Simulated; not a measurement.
```yaml
crystal:
  periodic: [false, false, false]
  atoms:
    - {symbol: Ni, position_ang: [-0.002614, -0.000392, -0.011357]}
    - {symbol: C, position_ang: [1.835573, -0.125693, -0.051886]}
    - {symbol: N, position_ang: [3.012548, -0.241656, -0.065295]}
    - {symbol: As, position_ang: [0.040239, 2.262185, -0.014623]}
    - {symbol: C, position_ang: [-1.031937, 3.075619, -1.429442]}
    - {symbol: C, position_ang: [-0.736629, 3.035436, 1.601747]}
    - {symbol: C, position_ang: [1.770521, 3.151802, -0.172061]}
    - {symbol: H, position_ang: [-1.037094, 4.178064, -1.325120]}
    - {symbol: H, position_ang: [-2.057256, 2.668550, -1.342240]}
    - {symbol: H, position_ang: [-0.610269, 2.793690, -2.412919]}
    - {symbol: H, position_ang: [-1.764131, 2.636377, 1.699694]}
    - {symbol: H, position_ang: [-0.137833, 2.723919, 2.478521]}
    - {symbol: H, position_ang: [-0.754088, 4.140525, 1.531706]}
    - {symbol: H, position_ang: [2.424135, 2.795860, 0.646098]}
    - {symbol: H, position_ang: [2.234535, 2.850972, -1.130076]}
    - {symbol: H, position_ang: [1.650779, 4.251761, -0.128418]}
    - {symbol: C, position_ang: [-1.840353, 0.125392, 0.048319]}
    - {symbol: N, position_ang: [-3.015976, 0.246218, 0.094886]}
    - {symbol: As, position_ang: [-0.042627, -2.262708, -0.002713]}
    - {symbol: C, position_ang: [0.912747, -3.049779, 1.507608]}
    - {symbol: C, position_ang: [-1.778177, -3.155520, 0.025979]}
    - {symbol: C, position_ang: [0.865641, -3.058517, -1.537441]}
    - {symbol: H, position_ang: [0.927967, -4.153793, 1.422327]}
    - {symbol: H, position_ang: [0.413173, -2.752716, 2.449199]}
    - {symbol: H, position_ang: [1.941968, -2.643340, 1.495806]}
    - {symbol: H, position_ang: [-2.331339, -2.819889, 0.923052]}
    - {symbol: H, position_ang: [-2.352425, -2.835969, -0.863724]}
    - {symbol: H, position_ang: [-1.652700, -4.255678, 0.033685]}
    - {symbol: H, position_ang: [0.339211, -2.763922, -2.465074]}
    - {symbol: H, position_ang: [1.895689, -2.654557, -1.557944]}
    - {symbol: H, position_ang: [0.880703, -4.162239, -1.448285]}
basis:
  gaussian: {orbitals: def2-TZVP}
total_charge: 1
magnetization: {spin_polarized: true, initial_magnetization: 1}
hamiltonian: {xc: pbe0, dispersion: d4}
scf: {omitted_lower_state_checks: [starts]}
output: {orbitals: {seedname: orbitals}}
```

```sh
$ dft run in.yaml --threads 4 --pin off --events-out ev --progress --plain --max-ram 9574MiB
```

(1) Does this run fit into the memory that it is given?

## Answers

(1) No. It has 559 basis functions, and the program plans for 11 GiB where 9 GiB are given.

Time and hardware: the PBE0-D4/def2-TZVP single point behind this (31 atoms in its input) lasted 23 s of wall time on 4 threads of Arm Neoverse V1. The host was shared, so the time is rough. The program was a development build.
